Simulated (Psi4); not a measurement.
bromotrifluoromethane (CBrF3), singlet, at a GFN2-xTB geometry. Base run: BLYP/3-21G (Psi4).

The Psi4 input:
```
memory 2 GB

molecule {
0 1
  F    -1.25521109   -0.59016274   -1.10733380
  C    -0.81788382    0.01960982   -0.02293889
  F    -1.31527921   -0.58708967    1.03701563
  F    -1.24067541    1.26863000   -0.03657222
  Br    1.12022270   -0.02685878    0.03141848
}

set basis 3-21g

energy('blyp')
print_variables()
```

Variants of this job, named by their change:

```json
[
 {"change": "base", "ΔE vs base (mEh)": "0.000", "SCF cycles": "8", "grid points": "105636", "basis functions": "59"},
 {"change": "cholesky_tolerance = 1e-6 (with scf_type cd)", "ΔE vs base (mEh)": "0.400", "SCF cycles": "8", "grid points": "105636", "basis functions": "59"},
 {"change": "scf_type = cd", "ΔE vs base (mEh)": "-0.425", "SCF cycles": "8", "grid points": "105636", "basis functions": "59"},
 {"change": "scf_type = out_of_core", "ΔE vs base (mEh)": "0.401", "SCF cycles": "8", "grid points": "105636", "basis functions": "59"},
 {"change": "e_convergence = 1e-4", "ΔE vs base (mEh)": "0.000", "SCF cycles": "8", "grid points": "105636", "basis functions": "59"},
 {"change": "dft_nuclear_scheme = stratmann", "ΔE vs base (mEh)": "0.009", "SCF cycles": "8", "grid points": "98126", "basis functions": "59"},
 {"change": "dft_radial_points = 99", "ΔE vs base (mEh)": "-0.006", "SCF cycles": "8", "grid points": "139534", "basis functions": "59"},
 {"change": "guess = sadno", "ΔE vs base (mEh)": "0.000", "SCF cycles": "9", "grid points": "105636", "basis functions": "59"},
 {"change": "dft_radial_points = 50", "ΔE vs base (mEh)": "-0.409", "SCF cycles": "8", "grid points": "71619", "basis functions": "59"},
 {"change": "basis_guess = true", "ΔE vs base (mEh)": "0.000", "SCF cycles": "1", "grid points": "105636", "basis functions": "59"},
 {"change": "scf_type = pk", "ΔE vs base (mEh)": "0.401", "SCF cycles": "8", "grid points": "105636", "basis functions": "59"},
 {"change": "d_convergence = 1e-10", "ΔE vs base (mEh)": "0.000", "SCF cycles": "12", "grid points": "105636", "basis functions": "59"},
 {"change": "dft_radial_points = 35", "ΔE vs base (mEh)": "-44.101", "SCF cycles": "8", "grid points": "50571", "basis functions": "59"}
]
```
